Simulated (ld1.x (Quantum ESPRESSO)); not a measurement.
**PBE PAW dataset for dysprosium, fully relativistic all-electron reference.**

Input for ld1.x (Quantum ESPRESSO) 7.5:

```
&input
   title='Dy', zed=66., rel=2, dft='PBE', iswitch=3,
   config='[Xe] 4f10 5d0 6s2 6p0', rel_dist='average',
   nld=7, rlderiv=3.00, eminld=-6.0, emaxld=5.0, deld=0.02
 /
 &inputp
   pseudotype=3, lpaw=.true., tm=.true., lloc=-1, rcloc=1.65,
   nlcc=.true., new_core_ps=.true.,
   which_augfun='BESSEL', rmatch_augfun=0.80,
   file_pseudopw='Dy.UPF', file_wfcaegen='ae.wfc', file_wfcncgen='nc.wfc', file_beta='beta', file_chi='chi', file_wfcusgen='us.wfc'
 /
8
5S  1  0   2.00   0.00  1.95  2.20  0.0
6S  2  0   2.00   0.00  1.95  2.20  0.0
5P  2  1   6.00   0.00  2.05  2.35  0.0
6P  3  1   0.00   0.00  2.05  2.35  0.0
5D  3  2   0.00   0.00  2.00  2.75  0.0
5D  3  2   0.00   2.80  2.00  2.75  0.0
4F  4  3  10.00   0.00  0.90  1.05  0.0
4F  4  3   0.00   0.15  0.90  1.05  0.0
 &test
   configts(1)='4f10 5s2 5p6 5d0 6s2 6p0'
 /
```

Command:

```bash
ld1.x < Dy.in > Dy.out
```

Output (shortened: banner, matrices, multipoles, cross overlaps and the repeated all-electron block are left out):

```
Program LD1 v.7.5
 classical turning point too close to mesh           4           3           3
 classical turning point too close to mesh           4           3          -4
 classical turning point too close to mesh           5           2           2
 classical turning point too close to mesh           5           2          -3
     --------------------------- All-electron run ----------------------------

     Dy
     dirac relativistic calculation

     atomic number is 66.00
     dft =PBE   lsd =0 sic =0 latt =0  beta=0.20 tr2=1.0E-14
     Exchange-correlation= PBE
                           (   1   4   3   4   0   0   0)
     mesh =1265 r(mesh) = 100.51885 a.u. xmin = -7.00 dx = 0.01250
     1 Ry =  13.60569312 eV, c = 137.03599908

     n l j   nl                  e(Ry)          e(Ha)          e(eV)
     Spin orbit split results
     1 0 0.5 1S 1( 2.00)     -3939.7314     -1969.8657    -53602.7762
     2 0 0.5 2S 1( 2.00)      -655.6950      -327.8475     -8921.1846
     2 1 0.5 2P 1( 2.00)      -623.5430      -311.7715     -8483.7342
     2 1 1.5 2P 1( 4.00)      -564.7247      -282.3623     -7683.4708
     3 0 0.5 3S 1( 2.00)      -145.9480       -72.9740     -1985.7235
     3 1 0.5 3P 1( 2.00)      -131.9368       -65.9684     -1795.0913
     3 1 1.5 3P 1( 4.00)      -119.7215       -59.8607     -1628.8936
     4 0 0.5 4S 1( 2.00)       -28.8671       -14.4335      -392.7566
     4 1 0.5 4P 1( 2.00)       -23.3420       -11.6710      -317.5838
     4 1 1.5 4P 1( 4.00)       -20.6124       -10.3062      -280.4463
     3 2 1.5 3D 1( 4.00)       -95.6672       -47.8336     -1301.6187
     3 2 2.5 3D 1( 6.00)       -93.0001       -46.5001     -1265.3310
     5 0 0.5 5S 1( 2.00)        -3.5892        -1.7946       -48.8331
     5 1 0.5 5P 1( 2.00)        -2.1068        -1.0534       -28.6649
     5 1 1.5 5P 1( 4.00)        -1.7631        -0.8815       -23.9876
     4 2 1.5 4D 1( 4.00)       -11.5221        -5.7611      -156.7662
     4 2 2.5 4D 1( 6.00)       -11.0279        -5.5139      -150.0421
     4 3 2.5 4F 1( 4.29)        -0.2645        -0.1323        -3.5988
     4 3 3.5 4F 1( 5.71)        -0.2001        -0.1000        -2.7218
     5 2 1.5 5D 1( 0.00)        -0.0948        -0.0474        -1.2895
     5 2 2.5 5D 1( 0.00)        -0.0810        -0.0405        -1.1027
     6 0 0.5 6S 1( 2.00)        -0.2754        -0.1377        -3.7476
     6 1 0.5 6P 1( 0.00)        -0.0966        -0.0483        -1.3140
     6 1 1.5 6P 1( 0.00)        -0.0808        -0.0404        -1.0998
     Averaged results
     1 0     1S 1( 2.00)     -3939.7314     -1969.8657    -53602.7762
     2 0     2S 1( 2.00)      -655.6950      -327.8475     -8921.1846
     2 1     2P 1( 6.00)      -584.3308      -292.1654     -7950.2253
     3 0     3S 1( 2.00)      -145.9480       -72.9740     -1985.7235
     3 1     3P 1( 6.00)      -123.7932       -61.8966     -1684.2928
     4 0     4S 1( 2.00)       -28.8671       -14.4335      -392.7566
     4 1     4P 1( 6.00)       -21.5223       -10.7611      -292.8255
     3 2     3D 1(10.00)       -94.0670       -47.0335     -1279.8461
     5 0     5S 1( 2.00)        -3.5892        -1.7946       -48.8331
     5 1     5P 1( 6.00)        -1.8776        -0.9388       -25.5467
     4 2     4D 1(10.00)       -11.2256        -5.6128      -152.7318
     4 3     4F 1(10.00)        -0.2277        -0.1138        -3.0977
     5 2     5D 1( 0.00)        -0.0865        -0.0433        -1.1774
     6 0     6S 1( 2.00)        -0.2754        -0.1377        -3.7476
     6 1     6P 1( 0.00)        -0.0861        -0.0430        -1.1712

     final scf error:  6.7E-15 reached in  32 iterations

     Etot =  -24336.467778 Ry,  -12168.233889 Ha, -331114.512283 eV

     Ekin =   26700.351667 Ry,   13350.175833 Ha,  363276.791052 eV
     Encl =  -60014.358397 Ry,  -30007.179199 Ha, -816536.943323 eV
     Eh   =    9506.446417 Ry,    4753.223208 Ha,  129341.792639 eV
     Exc  =    -528.907464 Ry,    -264.453732 Ha,   -7196.152651 eV

     normalization and overlap integrals

     s(1S/1S) =  1.000000  <r> =   0.0211  <r2> =    0.0006  r(max) =   0.0134
     s(2S/2S) =  1.000000  <r> =   0.0892  <r2> =    0.0095  r(max) =   0.0760
     s(2P/2P) =  1.000000  <r> =   0.0744  <r2> =    0.0068  r(max) =   0.0577
     s(2P/2P) =  1.000000  <r> =   0.0814  <r2> =    0.0081  r(max) =   0.0638
     s(3S/3S) =  1.000000  <r> =   0.2341  <r2> =    0.0628  r(max) =   0.2145
     s(3P/3P) =  1.000000  <r> =   0.2238  <r2> =    0.0583  r(max) =   0.2040
     s(3P/3P) =  1.000000  <r> =   0.2371  <r2> =    0.0652  r(max) =   0.2145
     s(4S/4S) =  1.000000  <r> =   0.5298  <r2> =    0.3171  r(max) =   0.4955
     s(4P/4P) =  1.000000  <r> =   0.5404  <r2> =    0.3326  r(max) =   0.4955
     s(4P/4P) =  1.000000  <r> =   0.5709  <r2> =    0.3710  r(max) =   0.5275
     s(3D/3D) =  1.000000  <r> =   0.2096  <r2> =    0.0517  r(max) =   0.1712
     s(3D/3D) =  1.000000  <r> =   0.2138  <r2> =    0.0536  r(max) =   0.1734
     s(5S/5S) =  1.000000  <r> =   1.3021  <r2> =    1.9112  r(max) =   1.1593
     s(5P/5P) =  1.000000  <r> =   1.4731  <r2> =    2.4739  r(max) =   1.2653
     s(5P/5P) =  1.000000  <r> =   1.5815  <r2> =    2.8562  r(max) =   1.3470
     s(4D/4D) =  1.000000  <r> =   0.6035  <r2> =    0.4231  r(max) =   0.5275
     s(4D/4D) =  1.000000  <r> =   0.6144  <r2> =    0.4384  r(max) =   0.5408
     s(4F/4F) =  1.000000  <r> =   0.8700  <r2> =    1.0566  r(max) =   0.5341
     s(4F/4F) =  1.000000  <r> =   0.8931  <r2> =    1.1321  r(max) =   0.5408
     s(5D/5D) =  1.000000  <r> =   3.4062  <r2> =   15.0473  r(max) =   2.0603
     s(5D/5D) =  1.000000  <r> =   3.6045  <r2> =   16.9060  r(max) =   2.1659
     s(6S/6S) =  1.000000  <r> =   4.1148  <r2> =   19.3156  r(max) =   3.4828
     s(6P/6P) =  1.000000  <r> =   5.6620  <r2> =   37.1240  r(max) =   4.5853
     s(6P/6P) =  1.000000  <r> =   6.0716  <r2> =   42.6732  r(max) =   4.8810

     ------------------------ End of All-electron run ------------------------

     --------------------- Generating PAW atomic setup --------------------

      Generating local potential from pseudized AE potential:
      Matching radius rcloc =   1.6500

      Local pseudo, rcloc= 1.666 Estimated cut-off energy=     9.02 Ry

      Computing core charge for nlcc:

       r > 0.75 : true rho core
      Core charge pseudized with two Bessel functions
      Integrated core pseudo-charge :  27.02

     Fully relativistic calculation: |psi|^2

     Wfc 5S LC norm =  0.99972018 SC norm =  0.00027979 missing  0.00000003
     Speed at rcutus      0.484 a.u.,  v/c =  0.003529,  (v/c)^2 = -0.00001245

     Wfc 6S LC norm =  0.99997384 SC norm =  0.00002436 missing  0.00000180
     Speed at rcutus      0.394 a.u.,  v/c =  0.002875,  (v/c)^2 =  0.00000827

     Wfc 5P LC norm =  0.99978225 SC norm =  0.00021769 missing  0.00000006
     Speed at rcutus      0.333 a.u.,  v/c =  0.002433,  (v/c)^2 = -0.00000592

     Wfc 5P LC norm =  0.99981024 SC norm =  0.00018945 missing  0.00000031
     Speed at rcutus      0.279 a.u.,  v/c =  0.002037,  (v/c)^2 = -0.00000415

     Wfc 6P LC norm =  0.99998704 SC norm =  0.00001240 missing  0.00000056
     Speed at rcutus      0.199 a.u.,  v/c =  0.001455,  (v/c)^2 =  0.00000212

     Wfc 6P LC norm =  0.99998858 SC norm =  0.00000932 missing  0.00000209
     Speed at rcutus      0.136 a.u.,  v/c =  0.000990,  (v/c)^2 =  0.00000098

     Wfc 5D LC norm =  0.99995291 SC norm =  0.00004685 missing  0.00000024
     Speed at rcutus      0.475 a.u.,  v/c =  0.003468,  (v/c)^2 =  0.00001203

     Wfc 5D LC norm =  0.99995776 SC norm =  0.00003798 missing  0.00000426
     Speed at rcutus      0.471 a.u.,  v/c =  0.003437,  (v/c)^2 =  0.00001182

     Wfc 4F LC norm =  0.99943031 SC norm =  0.00056969 missing  0.00000000
     Speed at rcutus      2.257 a.u.,  v/c =  0.016468,  (v/c)^2 =  0.00027121

     Wfc 4F LC norm =  0.99944548 SC norm =  0.00055431 missing  0.00000021
     Speed at rcutus      2.277 a.u.,  v/c =  0.016616,  (v/c)^2 =  0.00027608
      Wfc-us  5S rcutus= 2.193  Estimated cut-off energy=    11.58 Ry
      Wfc-us  6S rcutus= 2.193  Estimated cut-off energy=    23.44 Ry
      Wfc-us  5P rcutus= 2.364  Estimated cut-off energy=    15.29 Ry
      Wfc-us  5P rcutus= 2.364  Estimated cut-off energy=    15.08 Ry
      Wfc-us  6P rcutus= 2.364  Estimated cut-off energy=    28.28 Ry
      Wfc-us  6P rcutus= 2.364  Estimated cut-off energy=    27.26 Ry
      Wfc-us  5D rcutus= 2.747  Estimated cut-off energy=    14.94 Ry
      Wfc-us  5D rcutus= 2.747  Estimated cut-off energy=    14.89 Ry
      Wfc-us  5D rcutus= 2.747  Estimated cut-off energy=    13.55 Ry
      Wfc-us  5D rcutus= 2.747  Estimated cut-off energy=    13.40 Ry
      Wfc-us  4F rcutus= 1.062  Estimated cut-off energy=   139.51 Ry
      Wfc-us  4F rcutus= 1.062  Estimated cut-off energy=   139.38 Ry
      Wfc-us  4F rcutus= 1.062  Estimated cut-off energy=   142.36 Ry
      Wfc-us  4F rcutus= 1.062  Estimated cut-off energy=   141.67 Ry

     Required augmentation: BESSEL   radius:    0.800000
     Suggested rho cutoff for augmentation: 237.49 Ry

     Estimated PAW energy = -780.065586 Ryd

     ------------------- End of pseudopotential generation -------------------

 classical turning point too close to mesh           4           3           3
 classical turning point too close to mesh           4           3          -4
 classical turning point too close to mesh           5           2           2
 classical turning point too close to mesh           5           2          -3
     Computing logarithmic derivative in   3.01655
     Computing logarithmic derivative in   3.01655
     Computing the partial wave expansion
     R is outside the sphere for l=    0 j= 0.50
     R is outside the sphere for l=    0 j= 0.50
     R is outside the sphere for l=    1 j= 0.50
     R is outside the sphere for l=    1 j= 0.50
     R is outside the sphere for l=    1 j= 1.50
     R is outside the sphere for l=    1 j= 1.50
     R is outside the sphere for l=    2 j= 1.50
     R is outside the sphere for l=    2 j= 1.50
     R is outside the sphere for l=    2 j= 2.50
     R is outside the sphere for l=    2 j= 2.50
     R is outside the sphere for l=    3 j= 2.50
     R is outside the sphere for l=    3 j= 2.50
     R is outside the sphere for l=    3 j= 3.50
     R is outside the sphere for l=    3 j= 3.50

     ---------------------- Testing the pseudopotential ----------------------

     Dy
     dirac relativistic calculation

     atomic number is 66.00   valence charge is 20.00
     dft = SLA  PW   PBX  PBC   lsd =0 sic =0 latt =0  beta=0.20 tr2=1.0E-14
     mesh =1265 r(mesh) = 100.51885 xmin = -7.00 dx = 0.01250

     n l  j  nl             e AE (Ry)       e PS (Ry)    De AE-PS (Ry)
     4 3 2.5 4F   1( 4.29)       -0.26451       -0.26452        0.00001
     4 3 3.5 4F   1( 5.71)       -0.20005       -0.20007        0.00002
     1 0 0.5 5S   1( 2.00)       -3.58917       -3.58917        0.00000
     2 1 0.5 5P   1( 2.00)       -2.10683       -2.10684        0.00001
     2 1 1.5 5P   1( 4.00)       -1.76305       -1.76306        0.00001
     3 2 1.5 5D   1( 0.00)       -0.09478       -0.09478        0.00000
     3 2 2.5 5D   1( 0.00)       -0.08104       -0.08105        0.00000
     2 0 0.5 6S   1( 2.00)       -0.27545       -0.27544       -0.00000
     3 1 0.5 6P   1( 0.00)       -0.09658       -0.09658       -0.00000
     3 1 1.5 6P   1( 0.00)       -0.08083       -0.08083       -0.00000

     eps = 1.1E-15  iter = 11

     Etot =  -24336.467778 Ry,  -12168.233889 Ha, -331114.512283 eV
     Etotps =  -780.065554 Ry,    -390.032777 Ha,  -10613.332538 eV

     Ekin =     565.751995 Ry,     282.875997 Ha,    7697.448024 eV
     Encl =   -1100.370421 Ry,    -550.185210 Ha,  -14971.302263 eV
     Ehrt =     283.460274 Ry,     141.730137 Ha,    3856.673504 eV
     Ecxc =    -528.907402 Ry,    -264.453701 Ha,   -7196.151803 eV
     (Ecc =    -106.161704 Ry,     -53.080852 Ha,   -1444.403562 eV)

     ---------------------- End of pseudopotential test ----------------------
```

Generation and configuration tests took about 6.6 s on one core of a shared server CPU.

Transferability test of the new file with ld1.x, input:

```
&input
   title='Dy', zed=66., rel=2, dft='PBE', iswitch=2,
   config='[Xe] 4f10 5d0 6s2 6p0', rel_dist='average'
 /
 &test
   file_pseudo='Dy.UPF', nconf=8,
   configts(1)='4f10 5s2 5p6 5d0 6s2 6p0',
   configts(2)='4f10 5s2 5p6 5d0 6s1 6p0',
   configts(3)='4f10 5s2 5p6 5d0 6s0 6p0',
   configts(4)='4f9 5s2 5p6 5d0 6s0 6p0',
   configts(5)='4f10 5s2 5p6 5d0 6s0 6p1',
   configts(6)='4f8 5s2 5p6 5d0 6s0 6p0',
   configts(7)='4f10 5s2 5p6 5d1 6s1 6p0',
   configts(8)='4f10 5s1 5p6 5d0 6s2 6p0'
 /
```

```bash
ld1.x < Dy.test.in > Dy.test.out
```

Pseudopotential blocks of its output, shortened (energy terms left out; the distinct warnings before each block abridged to one line each):

```
     ---------------------- Testing the pseudopotential ----------------------

     n l  j  nl             e AE (Ry)       e PS (Ry)    De AE-PS (Ry)
     4 3 2.5 4F   1( 4.29)       -0.26451       -0.26452        0.00001
     4 3 3.5 4F   1( 5.71)       -0.20005       -0.20007        0.00002
     1 0 0.5 5S   1( 2.00)       -3.58917       -3.58917        0.00000
     2 1 0.5 5P   1( 2.00)       -2.10683       -2.10684        0.00001
     2 1 1.5 5P   1( 4.00)       -1.76305       -1.76306        0.00001
     3 2 1.5 5D   1( 0.00)       -0.09478       -0.09478        0.00000
     3 2 2.5 5D   1( 0.00)       -0.08104       -0.08105        0.00000
     2 0 0.5 6S   1( 2.00)       -0.27545       -0.27544       -0.00000
     3 1 0.5 6P   1( 0.00)       -0.09658       -0.09658       -0.00000
     3 1 1.5 6P   1( 0.00)       -0.08083       -0.08083       -0.00000

     eps = 1.1E-15  iter = 11

     Etot =  -24336.467778 Ry,  -12168.233889 Ha, -331114.512283 eV
     Etotps =  -780.065554 Ry,    -390.032777 Ha,  -10613.332538 eV

     ---------------------- End of pseudopotential test ----------------------

          ---------------------- Testing the pseudopotential ----------------------

     n l  j  nl             e AE (Ry)       e PS (Ry)    De AE-PS (Ry)
     4 3 2.5 4F   1( 4.29)       -0.73650       -0.71646       -0.02004  !
     4 3 3.5 4F   1( 5.71)       -0.67193       -0.65229       -0.01964  !
     1 0 0.5 5S   1( 2.00)       -4.06612       -4.06644        0.00032
     2 1 0.5 5P   1( 2.00)       -2.58318       -2.57451       -0.00867  !
     2 1 1.5 5P   1( 4.00)       -2.23857       -2.23285       -0.00572  !
     3 2 1.5 5D   1( 0.00)       -0.51617       -0.51280       -0.00338
     3 2 2.5 5D   1( 0.00)       -0.49684       -0.49382       -0.00302
     2 0 0.5 6S   1( 1.00)       -0.64998       -0.65353        0.00355
     3 1 0.5 6P   1( 0.00)       -0.41884       -0.42152        0.00269
     3 1 1.5 6P   1( 0.00)       -0.39073       -0.39176        0.00103

     eps = 6.8E-15  iter = 28

     Etot =  -24336.009253 Ry,  -12168.004626 Ha, -331108.273729 eV
     Etotps =  -779.605762 Ry,    -389.802881 Ha,  -10607.076755 eV
     dEtot_ae =       0.458525 Ry
     dEtot_ps =       0.459792 Ry,   Delta E=      -0.001266 Ry

     ---------------------- End of pseudopotential test ----------------------

          Warning: n=4, l=3 expected 0 nodes, found 1
     ---------------------- Testing the pseudopotential ----------------------

     n l  j  nl             e AE (Ry)       e PS (Ry)    De AE-PS (Ry)
     4 3 2.5 4F   1( 4.29)       -1.28986       -1.23273       -0.05713  !
     4 3 3.5 4F   1( 5.71)       -1.22513       -1.16914       -0.05599  !
     1 0 0.5 5S   1( 2.00)       -4.62544       -4.63293        0.00749  !
     2 1 0.5 5P   1( 2.00)       -3.13976       -3.12015       -0.01961  !
     2 1 1.5 5P   1( 4.00)       -2.79272       -2.78082       -0.01190  !
     3 2 1.5 5D   1( 0.00)       -1.01059       -1.00320       -0.00739  !
     3 2 2.5 5D   1( 0.00)       -0.98639       -0.98002       -0.00638  !
     2 0 0.5 6S   1( 0.00)       -1.06657       -1.09138        0.02481  !
     3 1 0.5 6P   1( 0.00)       -0.77645       -0.79674        0.02029  !
     3 1 1.5 6P   1( 0.00)       -0.73237       -0.74443        0.01206  !

     eps = 9.6E-15  iter = 27

     Etot =  -24335.151682 Ry,  -12167.575841 Ha, -331096.605888 eV
     Etotps =  -778.737568 Ry,    -389.368784 Ha,  -10595.264379 eV
     dEtot_ae =       1.316096 Ry
     dEtot_ps =       1.327985 Ry,   Delta E=      -0.011889 Ry

     ---------------------- End of pseudopotential test ----------------------

          BEWARE! Errors in PS-KS equations
     Warning: n=1, l=0 expected 0 nodes, found 1
     Warning: n=2, l=0 expected 1 nodes, found 4
     Warning: n=2, l=1 expected 0 nodes, found 1
     ---------------------- Testing the pseudopotential ----------------------

     n l  j  nl             e AE (Ry)       e PS (Ry)    De AE-PS (Ry)
     4 3 2.5 4F   1( 3.86)       -2.58497       -0.59249       -1.99248  !
     4 3 3.5 4F   1( 5.14)       -2.51537       -0.59009       -1.92527  !
     1 0 0.5 5S   1( 2.00)       -5.74626       -4.33511       -1.41115  !
     2 1 0.5 5P   1( 2.00)       -4.20745       -2.94609       -1.26137  !
     2 1 1.5 5P   1( 4.00)       -3.82814       -2.89269       -0.93545  !
     3 2 1.5 5D   1( 0.00)       -1.84690       -1.84690        0.00000
     3 2 2.5 5D   1( 0.00)       -1.81142       -1.81142        0.00000
     2 0 0.5 6S   1( 0.00)       -1.69729       -1.69729        0.00000
     3 1 0.5 6P   1( 0.00)       -1.32899       -1.32899        0.00000
     3 1 1.5 6P   1( 0.00)       -1.26269       -1.26269        0.00000

     eps = 1.2E-15  iter = 34

     Etot =  -24333.271724 Ry,  -12166.635862 Ha, -331071.027761 eV
     Etotps =  -511.744489 Ry,    -255.872244 Ha,   -6962.638473 eV
     dEtot_ae =       3.196053 Ry
     dEtot_ps =     268.321065 Ry,   Delta E=    -265.125011 Ry

     ---------------------- End of pseudopotential test ----------------------

          ---------------------- Testing the pseudopotential ----------------------

     n l  j  nl             e AE (Ry)       e PS (Ry)    De AE-PS (Ry)
     4 3 2.5 4F   1( 4.29)       -0.83452       -0.79267       -0.04185  !
     4 3 3.5 4F   1( 5.71)       -0.76989       -0.72884       -0.04104  !
     1 0 0.5 5S   1( 2.00)       -4.16751       -4.16902        0.00152
     2 1 0.5 5P   1( 2.00)       -2.68329       -2.66613       -0.01715  !
     2 1 1.5 5P   1( 4.00)       -2.33749       -2.32590       -0.01159  !
     3 2 1.5 5D   1( 0.00)       -0.59185       -0.58462       -0.00722  !
     3 2 2.5 5D   1( 0.00)       -0.57108       -0.56457       -0.00652  !
     2 0 0.5 6S   1( 0.00)       -0.70644       -0.71627        0.00983  !
     3 1 0.5 6P   1( 0.33)       -0.47161       -0.47734        0.00573  !
     3 1 1.5 6P   1( 0.67)       -0.44288       -0.44494        0.00205

     eps = 6.4E-15  iter = 22

     Etot =  -24335.757105 Ry,  -12167.878552 Ha, -331104.843083 eV
     Etotps =  -779.349860 Ry,    -389.674930 Ha,  -10603.595035 eV
     dEtot_ae =       0.710673 Ry
     dEtot_ps =       0.715693 Ry,   Delta E=      -0.005020 Ry

     ---------------------- End of pseudopotential test ----------------------
```

The test run then stopped with an error in new_paw_hamiltonian: “negative rho”.
